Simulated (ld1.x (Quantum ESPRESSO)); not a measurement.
**Transferability test, PAW potential for plutonium**

Pu (Z = 94), PAW, made with ld1.x (Quantum ESPRESSO) 7.5 (PBEsol, scalar-relativistic). Core [Xe] 4f14 5d10, reference 5f6 6s2 6p6 6d0 7s1.5 7p0.5. Waves: 6s (bound): rcut 2.00, rcutus 2.40 bohr; 7s (bound): rcut 2.00, rcutus 2.40 bohr; 6p (bound): rcut 2.30, rcutus 2.55 bohr; 7p (bound): rcut 2.30, rcutus 2.55 bohr; 6d (bound, empty): rcut 2.55, rcutus 3.30 bohr; 6d channel at 0.35 Ry: rcut 2.55, rcutus 3.30 bohr; 5f (bound): rcut 0.80, rcutus 1.05 bohr; 5f channel at 1.4 Ry: rcut 0.80, rcutus 1.05 bohr. Local part: all-electron potential smoothed inside 3.15 bohr (lloc = -1). Core correction: Bessel-smoothed model core inside 1.05 bohr. Augmentation charge: PSQ, inside the norm-conserving radii.

Energies are relative to the spin-unpolarised reference configuration 5f6 6s2 6p6 6d0 7s1.5 7p0.5; without spin polarisation the order of configurations can differ from experiment. Not all tests gave a result: test run stopped at test 4 of 7 (negative rho).

| valence configuration | charge | ΔE all-electron (eV) | error AE − PS (meV) |
| --- | --- | --- | --- |
| 5f6 6s2 6p6 6d0 7s2 7p0 | 0 | -1.497 | +1.9 |
| 5f6 6s2 6p6 6d0 7s1 7p0 | +1 | 4.858 | -2.9 |
| 5f6 6s2 6p6 6d0 7s0 7p0 | +2 | 16.507 | -6.9 |

Levels in the configuration 5f6 6s2 6p6 6d0 7s2 7p0:

```tsv
level	all-electron (eV)	pseudo (eV)
5f	-1.997	-1.979
6s	-49.080	-49.069
6p	-22.414	-22.411
7s	-3.883	-3.886
```

Time and hardware: the calculation behind this took 2.4 s of wall time on one thread (processor not recorded).
